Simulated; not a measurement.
A set of 12 reactions (hydrogenolysis), with CCSD(T)/CBS values in kJ/mol:

| reaction | ΔE |
| --- | --- |
| `[NH2][Ga]([Cl])[O][SiH3]` + H₂ → `[NH2][GaH][O][SiH3]` + HCl | 94.5 |
| `[NH2][SnH2][Cl]` + H₂ → `[Cl][SnH3]` + NH₃ | -11.6 |
| `[SiH3]O[Si]S` + H₂ → `[SiH]S` + `O[SiH3]` | 115.9 |
| `NC([SiH3])S[SiH3]` + H₂ → SiH₄ + `NCS[SiH3]` | -20.1 |
| `C[SiH2][AsH2]` + H₂ → `[AsH3]` + `C[SiH3]` | 12.4 |
| `NC([SiH3])[SeH]` + H₂ → H₂Se + `NC[SiH3]` | -60.1 |
| `[CH3][GaH][Cl]` + H₂ → `[Cl][GaH2]` + CH₄ | -23.3 |
| `CO[CH2][AlH][SiH3]` + H₂ → `[AlH2][SiH3]` + `COC` | -38.8 |
| `FC([SiH3])[TeH]` + H₂ → `FC[SiH3]` + H₂Te | -46.1 |
| `[OH][Ga]([OH])[CH2]F` + H₂ → `[OH][GaH][OH]` + `CF` | -44.7 |
| `NB(O)O` + H₂ → `NBO` + H₂O | 86.3 |
| `O[SiH2]N[Si](O)(O)O` + H₂ → `O[SiH2]N[SiH](O)O` + H₂O | 99.3 |

Calculated with an electronic-structure code (gas phase, PBE0-D4/def2-TZVP geometries, no zero-point term in ΔE). CBS: MP2 limit from def2 TZ/QZ plus the TZ coupled-cluster correction, frozen cores. Small cases extrapolate CCSD(T) itself. Functionals use def2-TZVPP. B3LYP here is the variant with VWN-RPA as its local correlation; programs differ in this. def2 core potentials past Kr. For As, Ga, Se, Sn, Te outer-core shells are correlated without core-valence functions, which leaves a few kJ/mol of doubt a bond. Scalar relativity is left out up to krypton. One conformer a species, not always the lowest.

Task: Give the mean, mean absolute and largest difference (level minus CCSD(T)/CBS, kJ/mol) for: PBE-D4, r2SCAN-D4, B3LYP-D4, ωB97M-V, B2PLYP, PBE, HF/def2-TZVPP, MP2/def2-TZVPP, CCSD/def2-TZVPP, CCSD(T)/def2-TZVPP, HF/def2-QZVPP, SCS-MP2/def2-QZVPP, HF/CBS(def2), CCSD/CBS(def2). (An estimate is asked.)

Result: Computed: 
```csv
level,mean,mean absolute,largest
PBE-D4,1.1,4.9,9.2
r2SCAN-D4,1.7,3.3,7.2
B3LYP-D4,-1.4,2.9,-7.3
ωB97M-V,-2.5,4.0,-9.4
B2PLYP,-5.9,5.9,-12.4
PBE,-5.2,5.4,-11.9
HF/def2-TZVPP,-23.9,23.9,-46.6
MP2/def2-TZVPP,3.8,3.8,6.9
CCSD/def2-TZVPP,-7.9,7.9,-17.1
CCSD(T)/def2-TZVPP,-2.9,3.2,-8.3
HF/def2-QZVPP,-24.0,24.0,-45.9
SCS-MP2/def2-QZVPP,-0.8,2.6,-4.9
HF/CBS(def2),-24.1,24.1,-45.8
CCSD/CBS(def2),-4.9,4.9,-8.8
```

The largest T1 diagnostic in the set is 0.016, for `[SiH]S` (customary mark 0.02).

CCSD(T)/CBS is a level of theory with its own doubt, and the functionals carry their triple-zeta basis error, so these figures describe this set and don't rank the functionals.

Wall times of runs on species here (2 to 14 atoms): PBE-D4/def2-TZVPP single point (36 runs), 0.1 to 9.5 s each on 2 to 4 threads, plus one NVIDIA H100 GPU for 3 of the runs; r2SCAN-D4/def2-TZVPP single point (36 runs), 0.2 to 12 s each on 2 to 4 threads, plus one NVIDIA H100 GPU for 3 of the runs; CCSD(T)/def2-QZVPP single point (17 runs), 0.15 s to 2.5 min each on 2 to 4 threads, plus one NVIDIA H100 GPU for 5 of the runs; PBE0-D4/def2-TZVP vibrational analysis (30 runs), 0.15 s to 2.8 min each on 2 to 4 threads, plus one NVIDIA H100 GPU for 2 of the runs. They ran on various AMD EPYC, Arm Neoverse and Intel Xeon processors (where recorded). Some hosts and some GPUs were shared, so the times are rough. The program was a development build.
